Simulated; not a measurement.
All-electron atom: Cs+ in [Kr] 4d10 5s1.5 5p6 6s0.5 (fractional occupations, a model configuration).

All-electron calculation, scalar-relativistic Kohn-Sham, LDA (Slater exchange, Perdew-Wang correlation), spin-polarised, spherical densities, point nucleus; open shells are filled with parallel spins first (spin-orbit coupling, left out, can overturn this in heavy ions). Program: a radial shooting solver on a logarithmic mesh with Libxc functionals.

Energy parts (Ry):
part                       energy
total                 -15560.3838
kinetic                16390.9936
electron-nucleus      -37634.6922
Hartree                 6054.4969
exchange-correlation    -371.1822

Orbitals (lengths in bohr, moments of r in powers of bohr; <r^-3> diverges for s and p1/2; r(max) is where P^2 peaks):
orbital  occ.  eigenvalue (Ry)   r(max)      <r^2>      <r^4>  <r^-3>
1s up       1        -2629.070  0.01680  0.0009264  2.252e-06       -
1s down     1        -2629.066  0.01680  0.0009264  2.252e-06       -
2s up       1        -413.0088  0.09497    0.01485  0.0003787       -
2s down     1        -413.0067  0.09497    0.01485  0.0003787       -
2p up       3        -370.7506  0.07620    0.01178  0.0002747    6581
2p down     3        -370.7485  0.07620    0.01178  0.0002747    6581
3s up       1        -86.33047   0.2728     0.1025    0.01593       -
3s down     1        -86.32753   0.2728     0.1025    0.01593       -
3p up       3        -72.73024   0.2668     0.1025    0.01666    1281
3p down     3        -72.72727   0.2668     0.1025    0.01666    1281
3d up       5        -52.71245   0.2202    0.08852    0.01421   176.5
3d down     5        -52.70967   0.2202    0.08851    0.01421   176.5
4s up       1        -16.78190   0.6424     0.5454     0.4358       -
4s down     1        -16.77584   0.6424     0.5452     0.4353       -
4p up       3        -12.42753   0.6727     0.6230     0.5864   264.3
4p down     3        -12.42059   0.6727     0.6226     0.5853   264.4
4d up       5         -6.08798   0.7206     0.8155      1.109   28.64
4d down     5         -6.07801   0.7205     0.8138      1.103   28.69
5s up       1         -2.56371    1.530      3.310      16.35       -
5s down   0.5         -2.53450    1.530      3.316      16.41       -
5p up       3         -1.55825    1.752      4.672      34.14   33.90
5p down     3         -1.53117    1.755      4.682      34.23   33.73
6s up     0.5         -0.51390    4.044      23.00      775.0       -
6s down     0         -0.48528    4.036      23.44      815.3       -

The highest occupied level is 6s up at -6.992 eV. Summed over all electrons, <r^2> = 59.31 bohr^2, which gives a Langevin (diamagnetic) susceptibility term of -47 x 10^-6 cm^3/mol. Spin moment in Bohr magnetons: 1. The density falls to 0.001 e/bohr^3 at r = 4.35 bohr.

The run behind this took 0.31 s (wall time) on one thread (processor not recorded).
